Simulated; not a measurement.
The berkelium ion Bk5+, 92 electrons, occupied as [Rn] 5f6.

Method: scalar-relativistic Kohn-Sham, SCAN, spin-polarised, spherical densities, finite nucleus; open shells are filled with parallel spins first (spin-orbit coupling, left out, can overturn this in heavy ions); meta-GGA in the generalised Kohn-Sham scheme; Fermi nuclear charge, rms radius 5.82 fm (estimated from 0.836 A^(1/3) + 0.57 fm); computed with a radial shooting solver on a logarithmic mesh with Libxc functionals.

Energy parts (eV):
total: -872071.36
kinetic: 1048902.11
electron-nucleus: -2223004.31
Hartree: 316158.63
exchange-correlation: -14127.79

Orbitals (lengths in bohr, moments of r in powers of bohr; r(max) is where P^2 peaks; r(90%) holds 90 % of the orbital's charge):
orbital  occ.  eigenvalue (eV)   <1/r>      <r^2>  r(90%)    r(max)
1s up       1        -132261.2   135.3  0.0002247  0.0235  0.007358
1s down     1        -132261.2   135.3  0.0002247  0.0235  0.007358
2s up       1        -25336.73   31.96   0.003330  0.0827   0.04441
2s down     1        -25336.67   31.96   0.003330  0.0827   0.04441
2p up       3        -20651.55   25.86   0.003068  0.0819   0.03856
2p down     3        -20651.49   25.86   0.003068  0.0819   0.03856
3s up       1        -6571.739   11.72    0.02133   0.201    0.1261
3s down     1        -6570.965   11.72    0.02133   0.201    0.1261
3p up       3        -5282.760   10.03    0.02339   0.212    0.1302
3p down     3        -5281.869   10.03    0.02339   0.212    0.1302
3d up       5        -4249.460   9.232    0.01960   0.200    0.1069
3d down     5        -4248.656   9.233    0.01960   0.200    0.1069
4s up       1        -1782.850   5.127    0.09727   0.420    0.2802
4s down     1        -1782.209   5.126    0.09728   0.420    0.2802
4p up       3        -1361.275   4.454     0.1151   0.459    0.3017
4p down     3        -1360.700   4.454     0.1150   0.459    0.3018
4d up       5        -966.1865   4.018     0.1249   0.487    0.3044
4d down     5        -965.4748   4.019     0.1249   0.486    0.3045
4f up       7        -560.6804   3.677     0.1203   0.495    0.2621
4f down     7        -559.5523   3.677     0.1202   0.494    0.2622
5s up       1        -456.6670   2.345     0.4043   0.847    0.5747
5s down     1        -453.7740   2.352     0.4030   0.845    0.5741
5p up       3        -323.3722   2.016     0.5142   0.960    0.6414
5p down     3        -319.7306   2.021     0.5136   0.960    0.6392
5d up       5        -189.6219   1.701     0.6902    1.13    0.7151
5d down     5        -185.3099   1.703     0.6932    1.13    0.7122
5f up       6         -66.3316   1.220      1.336    1.64    0.8732
6s up       1        -114.3080   1.037      1.821    1.80     1.191
6s down     1        -112.6845   1.024      1.862    1.83     1.195
6p up       3         -80.1852  0.8424      2.612    2.17     1.405
6p down     3         -78.5506  0.8379      2.650    2.19     1.411

The highest occupied level is 5f up at -66.332 eV. The electron density at the nucleus is 1.054e+07 e/bohr^3 (large components only). Spin moment in Bohr magnetons: 6. The spin density at the nucleus is -17.11 e/bohr^3 (1s 0.20, 2s -6.06, 3s -29.63, 4s 27.00, 5s -79.53, 6s 70.91). The density falls to 0.001 e/bohr^3 at r = 3.12 bohr.

Empty levels of this run are not shown, since the potential may be unsettled where no density lies.

Cost: the calculation behind this took 0.44 s of wall time on one thread (processor not recorded).
